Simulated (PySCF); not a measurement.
**A series of derivatives of FC1C[SiH2]C([SiH3])C1**

Parent skeleton `[F:1][CH:2]1[CH2:3][SiH2:4][CH:5]([SiH3:6])[CH2:7]1`; one hydrogen on atom 4 is replaced by X. Hydrogens on one atom are averaged.

Computational details: PBE0/pcSseg-1 with gauge-including orbitals, geometry: GFN2-xTB, in PySCF 2.14.0 with density-fitted response routines (one averaged value for each set of equivalent atoms, relativity neglected, one conformer, gas phase).

Referencing at the same level of theory: $^{19}$F (σref 170.95) against CFCl3; $^{13}$C (σref 186.93), $^{29}$Si (σref 349.16), $^{1}$H (σref 31.72) against TMS.

Parent (X = H): F1 -193.8, C2 100.2, C3 18.3, Si4 -32.3, C5 -1.5, Si6 -66.0, C7 41.1, H(C2) 4.99, H(C3) 1.42 ppm. Effects are Δδ = δ(X) − δ(H), positive for deshielding.

Known members:
| X | F1 | C2 | C3 | Si4 | C5 | Si6 | C7 | H(C2) | H(C3) |
| --- | --- | --- | --- | --- | --- | --- | --- | --- | --- |
| N=CH2 | +0.8 | -0.6 | +6.8 | +27.6 | +6.3 | -3.1 | -0.2 | +0.36 | +0.00 |
| SH | -4.6 | -2.0 | +8.3 | +48.3 | +10.2 | -3.0 | +0.9 | +0.48 | -0.33 |
| CH3 | +0.4 | -0.4 | +3.0 | +28.5 | +5.2 | -1.7 | +0.2 | -0.01 | -0.10 |
| C2H5 | -4.2 | -1.6 | +4.4 | +37.8 | +1.2 | -4.5 | +1.2 | +0.47 | -0.45 |
| SSiH3 | +5.8 | -0.9 | +7.6 | +52.2 | +7.4 | +3.6 | -0.3 | +0.49 | -0.05 |

Four more derivatives gave (Δδ, ppm):
```
compound    F1    C2    C3    Si4    C5   Si6    C7  H(C2)  H(C3)
       1  -2.8  -2.4  +4.4  +56.3  +5.3  -2.6  +0.1  +0.50  -0.22
       2  -2.5  -1.5  +3.7  +31.9  +9.8  -2.7  +1.7  +0.52  -0.29
       3  +4.0  -1.5  +7.5  +46.8  +7.6  -0.3  +0.1  +0.44  -0.51
       4  +7.0  -0.7  +7.3  +41.2  +5.1  +3.5  +0.4  +0.47  -0.35
```

**Question.** Their substituents are NHSiH3, OCHO, OH, PH2. Which is which?

**Answer.** 1: X = OCHO (O=CO[Si@@H]1C[C@@H](F)C[C@@H]1[SiH3]); 2: X = PH2 (F[C@@H]1C[C@@H]([SiH3])[Si@H](P)C1); 3: X = OH (O[Si@@H]1C[C@H](F)C[C@@H]1[SiH3]); 4: X = NHSiH3 (F[C@@H]1C[C@H]([SiH3])[Si@@H](N[SiH3])C1).

Unscaled 19F shifts against computed CFCl3 carry errors that often reach 10 to 50 ppm.

Timing: 10 timed runs behind this (PBE0/pcSseg-1 NMR shielding; inputs of 18 to 24 atoms) took 43 s to 2.2 min of wall time each (median 61 s), on one thread of Arm Neoverse N1 or Arm Neoverse V1. The hosts were shared with other jobs, which can slow a run.
